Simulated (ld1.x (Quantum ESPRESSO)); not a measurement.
**Transferability test, ultrasoft potential for gallium**

Ga, ultrasoft, made with ld1.x (Quantum ESPRESSO) 7.5 (PBE, scalar-relativistic). Core [Ar] 3d10, reference 4s2 4p1. Waves: 4s (bound): rcut 1.75, rcutus 2.35 bohr; 4s channel at 0.3 Ry: rcut 1.75, rcutus 2.35 bohr; 4p (bound): rcut 1.75, rcutus 2.20 bohr; 4p channel at 2.55 Ry: rcut 1.75, rcutus 2.20 bohr. Local part: all-electron potential smoothed inside 2.25 bohr (lloc = -2). Core correction: a·sin(br)/r model core inside 1.80 bohr. Augmentation charge: PSQ, inside the norm-conserving radii.

Energies are relative to the spin-unpolarised reference configuration 4s2 4p1; without spin polarisation the order of configurations can differ from experiment.

```tsv
valence configuration	charge	ΔE all-electron (eV)	error AE − PS (meV)
4s2 4p0	+1	5.688	-12
4s1 4p0	+2	26.816	-183
4s2 4p0.5	+0.5	2.030	-1.9
4s0 4p3	0	13.371	-48
4s1 4p1	+1	13.060	-50
4s2 4p1.3	-0.3	-0.534	-0.1
4s1 4p2	0	6.538	-14
```

The calculation behind this took 1.7 s of wall time on one thread (processor not recorded).
